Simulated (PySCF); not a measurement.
Isomers of C8H12, one GFN2-xTB conformer each. Single-point energies are computed at PBE0/pcSseg-1 (PySCF, gas phase, no added dispersion term), electronic only.

Question: Rank them by PBE0/pcSseg-1 energy, lowest first (kcal/mol).
A. `[CH:1]#[C:2][CH2:3][CH:4]1[CH2:5][CH2:6][CH2:7][CH2:8]1` with C2–C3–C4–C5 -61°, C3–C4–C5–C6 147°, C4–C5–C6–C7 -40°, C5–C6–C7–C8 41°, C6–C7–C8–C4 -26° (3-cyclopentyl-1-propyne)
B. `[CH3:1][CH:2]=[C:3]=[CH:4][CH:5]1[CH2:6][CH2:7][CH2:8]1` with C3–C4–C5–C6 129°, C4–C5–C6–C7 131°, C5–C6–C7–C8 -12°, C6–C7–C8–C5 12°, C4–C5–C8–C7 -131°
C. `CC1=C[C@@H]2CC[C@H]1C2`
D. `[CH2:1]=[C:2]=[C:3]=[C:4]([CH3:5])[CH2:6][CH2:7][CH3:8]` with C3–C4–C6–C7 8°, C4–C6–C7–C8 72°
E. `[CH2:1]=[CH:2][C:3](=[CH2:4])[CH:5]=[C:6]([CH3:7])[CH3:8]` with C1–C2–C3–C4 169°, C2–C3–C5–C6 -64°
F. `[CH:1]#[C:2][CH:3]1[CH2:4][CH2:5][CH2:6][CH2:7][CH2:8]1` with C2–C3–C4–C5 179°, C3–C4–C5–C6 -58°, C4–C5–C6–C7 58°, C5–C6–C7–C8 -58°
G. `[CH2:1]=[C:2]=[CH:3][C@@H:4]([CH:5]=[CH2:6])[CH2:7][CH3:8]` with C2–C3–C4–C5 118°, C3–C4–C5–C6 -118°, C3–C4–C7–C8 65°
H. `[CH3:1][CH2:2][C@H:3]1[CH:4]=[CH:5][C:6]([CH3:7])=[CH:8]1` with C1–C2–C3–C4 176°
I. `[CH:1](=[C:2]1[CH2:3][CH2:4]1)[CH:5]1[CH2:6][CH2:7][CH2:8]1` with C2–C1–C5–C6 129°, C1–C2–C3–C4 180°, C1–C5–C6–C7 130°, C5–C6–C7–C8 -11°, C6–C7–C8–C5 11°

Answer: C (0.0), H (5.3), F (23.5), E (26.4), A (29.5), B (41.7), D (44.2), G (44.4), I (45.1).

As drawn, the highest has a three-membered ring and a four-membered ring, which the lowest lacks. Neighbours under 2.5 kcal/mol apart (C=C=C=C(C)CCC and C=C=C[C@@H](C=C)CC; C=C=C[C@@H](C=C)CC and C(=C1CC1)C1CCC1) can change places with a better method, another conformer or zero-point energy. GFN2-xTB itself gives, in the same order: 0.0, 16.0, 26.0, 45.5, 30.0, 45.4, 56.0, 60.0, 41.5. Both levels put the same isomer lowest; measured from each level's own lowest isomer, the values differ by up to 19.1 kcal/mol (C=CC(=C)C=C(C)C: 45.5 against 26.4).

Which frontier levels, dipoles and rotational constants go with these structures?

```csv
SMILES,"HOMO (eV, PBE0/pcSseg-1)",LUMO (eV),dipole (D),"A, B, C (MHz)"
CC1=C[C@@H]2CC[C@H]1C2,-6.53,0.76,0.33,"3608, 1992, 1833"
CC[C@H]1C=CC(C)=C1,-6.14,-0.36,0.19,"4215, 1337, 1084"
C#CC1CCCCC1,-7.57,1.34,0.94,"4292, 1414, 1146"
C=CC(=C)C=C(C)C,-6.45,-0.78,0.72,"2928, 1467, 1198"
C#CCC1CCCC1,-7.68,1.01,0.64,"3339, 1520, 1428"
CC=C=CC1CCC1,-7.02,0.58,0.31,"6633, 829.5, 782.3"
C=C=C=C(C)CCC,-6.45,-1.15,1.07,"2202, 1542, 993.7"
C=C=C[C@@H](C=C)CC,-7.18,0.04,0.37,"2114, 1540, 986.4"
C(=C1CC1)C1CCC1,-6.93,0.35,0.21,"6474, 943.3, 929.2"
```

Time and hardware: 9 timed runs behind this (PBE0/pcSseg-1 NMR shielding; inputs of 20 atoms) needed 24 to 99 s of wall time each (median 36 s), on one thread of various AMD EPYC, Arm Neoverse and Intel Xeon processors (where recorded). Some hosts were shared with other jobs.
